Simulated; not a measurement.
The numbers below are computed, except where a source is named.
Species: Al III. Configuration: [He] 2s1.5 2p6 3s1 4s0.5 (fractional occupations, a model configuration).

Level of theory: non-relativistic Kohn-Sham, Wu-Cohen GGA, spin-unpolarised, spherical densities, point nucleus (a radial shooting solver on a logarithmic mesh with Libxc functionals).

Energy parts (hartree):
| part | energy |
|---|---|
| total | -238.81246 |
| kinetic | 238.47246 |
| electron-nucleus | -559.11443 |
| Hartree | 99.04919 |
| exchange-correlation | -17.21967 |

Orbitals (lengths in bohr, moments of r in powers of bohr):
[
 {"orbital": "1s", "occ.": "2", "eigenvalue (hartree)": "-56.71301", "<r>": "0.1206"},
 {"orbital": "2s", "occ.": "1.5", "eigenvalue (hartree)": "-5.14173", "<r>": "0.6186"},
 {"orbital": "2p", "occ.": "6", "eigenvalue (hartree)": "-3.76211", "<r>": "0.5867"},
 {"orbital": "3s", "occ.": "1", "eigenvalue (hartree)": "-1.00663", "<r>": "2.070"},
 {"orbital": "4s", "occ.": "0.5", "eigenvalue (hartree)": "-0.38886", "<r>": "4.814"}
]

The highest occupied level is 4s at -10.581 eV. The electron density at the nucleus is 1384 e/bohr^3. Summed over all electrons, <r^2> = 21.19 bohr^2, which gives a Langevin (diamagnetic) susceptibility term of -16.8 x 10^-6 cm^3/mol. The density falls to 0.001 e/bohr^3 at r = 3.61 bohr.

The run behind this took 0.06 s on one thread (processor not recorded).
